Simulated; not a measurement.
CH3O, doublet, geometry from GFN2-xTB.

Input for the program:
Input:
```yaml
crystal:
  periodic: [false, false, false]
  atoms:
    - {symbol: C, position_ang: [-0.54116997, 0.05353428, 0.00083229]}
    - {symbol: O, position_ang: [0.76176720, -0.09588941, -0.01975640]}
    - {symbol: H, position_ang: [-0.92867698, -0.03773698, 1.04276980]}
    - {symbol: H, position_ang: [-0.81706085, 1.11029291, -0.22559941]}
    - {symbol: H, position_ang: [-1.10137993, -0.62664630, -0.66411297]}
basis:
  gaussian:
    orbitals: 6-31G*
hamiltonian:
  xc: pbe
magnetization: {spin_polarized: true, initial_magnetization: 1}
```

Task: What is the computed total energy (PBE/6-31G* run with an electronic-structure code)?

Result: -114.906591 Ha

Task: Give the number of basis functions at the level PBE/6-31G*.

Result: 36

Task: Give the <S^2> at the level PBE/6-31G*.

Result: 0.752
